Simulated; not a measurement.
Reactions of `O[SiH2]O[SiH2]Cl`.

Computed with an electronic-structure code on PBE0-D4/def2-TZVP structures; ΔE is electronic, products minus reactants. CCSD(T)/CBS adds triple-zeta CCSD(T) − MP2 to the extrapolated MP2 energy (def2 sets, frozen cores). This one scheme is used for every species, atoms too. Functionals use def2-TZVPP. B3LYP here is the variant with VWN-RPA as its local correlation; programs differ in this. Open shells (•) are unrestricted, without spin–orbit coupling. Spin–orbit coupling would lower the free atoms: a little for Cl. For Br outer-core shells are correlated without core-valence functions, so the limit isn't a true one: a few kJ/mol of doubt a bond, and 10 to 20 or more in all where bonds break to atoms. Scalar relativity is left out up to krypton. One conformer a species, not always the lowest.

```csv
reaction,ωB97M-V (kJ/mol),B2PLYP (kJ/mol),PBE0-D4 (kJ/mol),B3LYP-D4 (kJ/mol)
`O[SiH2]O[SiH2]Cl` → Cl• + `O[SiH2]O[SiH2]`•,500,474,482,472
`O[SiH2]O[SiH2]Cl` + `CBC(C)C` → `CB[SiH2]O` + `CC(C)O[SiH2]Cl`,217,216,204,211
`O[SiH2]O[SiH2]Cl` + H₂S → `O[SiH2]O[SiH2]S` + HCl,41,43,36,40
`O[SiH2]O[SiH2]Cl` + HBr → `Cl[SiH2]Br` + `O[SiH2]O`,28,29,21,33
`O[SiH2]O[SiH2]Cl` + `O[SiH](F)S` → `O[SiH](F)S[SiH2]Cl` + `O[SiH2]O`,53,59,44,56
`O[SiH2]O[SiH2]Cl` + `N[SiH3]` → `[SiH3]N[SiH2]Cl` + `O[SiH2]O`,47,48,43,50
`O[SiH2]O[SiH2]Cl` → `O[SiH2]O` + `[SiH]Cl`,309,309,316,310
`O[SiH2]O[SiH2]Cl` + `N[SiH2][SiH3]` → `[SiH3][SiH2]N[SiH2]Cl` + `O[SiH2]O`,45,50,42,48
`O[SiH2]O[SiH2]Cl` + CH₄ → `C[SiH2]O[SiH2]Cl` + H₂O,111,116,104,113
`O[SiH2]O[SiH2]Cl` + H–F → `F[SiH2]O[SiH2]Cl` + H₂O,-40,-43,-38,-41
```

Give the CCSD(T)/CBS values in the same order. (An estimate is asked.)

The program gave: 497, 218, 40, 27, 54, 47, 317, 46, 109, -41 kJ/mol.

Largest T1 diagnostic: 0.014, for `O[SiH2]O[SiH2]`•.

Wall times of runs on species here (2 to 16 atoms): PBE0-D4/def2-TZVPP single point (23 runs), 0.15 to 16 s each on 2 to 4 threads, plus one NVIDIA H100 GPU for 2 of the runs; PBE0-D4/def2-TZVP vibrational analysis (20 runs), 0.8 s to 6.3 min each on 2 to 4 threads, plus one NVIDIA H100 GPU for one of the runs. They ran on various AMD EPYC, Arm Neoverse and Intel Xeon processors (where recorded). Some hosts and some GPUs were shared, and the program was a development build.
